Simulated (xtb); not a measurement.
xtb input (GFN1-xTB):

```bash
xtb mol.xyz --gfn 1 --sp --chrg -1 --uhf 0
```
mol.xyz:
```
11

Si     2.08583787    -0.61292001    -0.40510382
C      0.26634294    -0.06748335    -0.00733364
C     -0.88753084    -0.93911024     0.08643050
C     -1.99258630    -0.16935636     0.23575531
O     -1.65641752     1.15076338     0.23921930
C     -0.27381372     1.17611562     0.09417631
H      2.71803400     0.76899234    -0.16244717
H      2.40840168    -1.15184125     0.99918530
H     -0.86748383    -2.01735489     0.03453521
H     -3.04245135    -0.38778960     0.34414509
H      0.15863694     2.16177246     0.08811000
```

From its output:

```
[ERROR] Program stopped due to fatal error
-3- Single point calculation terminated
-2- xtb_calculator_singlepoint: Electronic structure method terminated
-1- scf: Self consistent charge iterator did not converge
########################################################################
```

Convergence was not reached.
